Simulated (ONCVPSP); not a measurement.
## Ca (Z = 20): ONCV pseudisation with PBE, scalar-relativistic reference atom.

ONCVPSP 4.0.1 input, shortened (lines: element, Z, core and valence counts, functional; n l f; lmax; l rc ep ncon nbas qcut; lloc lpopt rc5 dvloc0; l nproj debl; icmod fcfact rcfact), PBE, scalar-relativistic:

```
  Ca 20.00    3    4        4      upf
    1    0    2.00
    2    0    2.00
    2    1    6.00
    3    0    2.00
    3    1    6.00
    3    2    0.50
    4    0    1.50
    2
    0    2.10    0.00    4    7    6.80
    1    1.20    0.00    3    6    5.70
    2    3.20    0.00    4    8    4.70
    4    4    1.15    3.00
    0    2    3.30
    1    2    0.70
    2    2    3.90
    0    0.00    0.00
```

In the p channel the program set the typed energies aside and used -0.978, 0.250 Ha.

All-electron outer shells of the reference configuration (PBE, scalar-relativistic, ld1.x):

| shell | level (eV) | outermost node (bohr) | outermost maximum (bohr) |
| --- | --- | --- | --- |
| 2p | -333.07 | – | 0.25 |
| 3s | -45.60 | 0.45 | 0.99 |
| 3p | -26.61 | 0.42 | 1.06 |
| 4s | -3.44 | 1.44 | 3.51 |
| 3d | -1.10 | – | 1.32 |

What the tests gave:

```
Cutoffs needed      : 14 Ha and 62 Ha (the cutoffs (Ha) at which the residual kinetic energy of the hardest occupied pseudo-wave falls to 1 and 0.1 mHa per electron)
Ghost test          : no bound ghost flagged; no localised positive-energy state flagged
Configuration tests : 1 of 4 tests not solved or not reliable
```

Generation and tests took about 4.1 s on one core of a shared server CPU.
